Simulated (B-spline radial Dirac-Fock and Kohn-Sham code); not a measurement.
# Binding energies of Db⁸³⁺

System: dubnium as Db⁸³⁺, [Ar] 3d4 (predicted ground configuration); nuclear rms radius 5.9599 fm (A = 268).

Method: Dirac-Fock ΔSCF + Breit + QED. Computed with a radial atomic solver. Correlation energy is missing from these numbers. Energies are counted from the vacuum level.

All terms are in eV, carry their sign (relaxation lowers the binding energy) and add up to the binding energy; ⟨r⟩ is the mean radius of the orbital in the initial state.

| subshell | −ε (Koopmans) | relaxation | Breit | self-energy | vacuum polarisation | binding energy | ⟨r⟩ (bohr) |
| --- | --- | --- | --- | --- | --- | --- | --- |
| K | 169366.4 | -55.33 | -769.40 | -601.53 | 186.31 | 168126.5 | 0.011 |
| L1 | 39257.5 | -15.30 | -103.37 | -110.42 | 33.88 | 39062.3 | 0.045 |
| L2 | 38308.2 | -20.39 | -169.56 | -19.18 | 6.70 | 38105.7 | 0.036 |
| L3 | 30643.7 | -13.82 | -77.38 | -10.94 | -0.78 | 30540.8 | 0.048 |
| M1 | 14960.7 | -2.20 | -25.18 | -28.18 | 8.81 | 14914.0 | 0.115 |
| M2 | 14558.4 | -2.90 | -40.72 | -6.05 | 2.03 | 14510.7 | 0.107 |
| M3 | 12549.5 | -1.84 | -18.38 | -3.79 | -0.21 | 12525.3 | 0.126 |
| M4,5 | 11831.3 | -2.48 | -12.55 | 0.36 | -0.23 | 11816.4 | 0.112 |

For the deepest level, K (1s), the Breit terms make up -0.458 % of the binding energy, QED -0.247 % and orbital relaxation -0.033 %.

Spin-orbit splittings: 2p 7564.9 eV, 3p 1985.5 eV.

Going to the tabulated ground configuration of the next ion removes an electron from M4,5 (3d), computed at 11816.4 eV. NIST lists 12040 ± 190 eV as the ionisation energy of this species (theoretical), +223.62 eV from the computed value. Where a p, d or f shell is open in either ion the computed value averages over both j values and all terms, while the table refers to the lowest levels; that difference holds spin-orbit splitting (largest in heavy or highly charged ions), term energies where several electrons share open shells, and correlation, and it can reach 10 % or more.
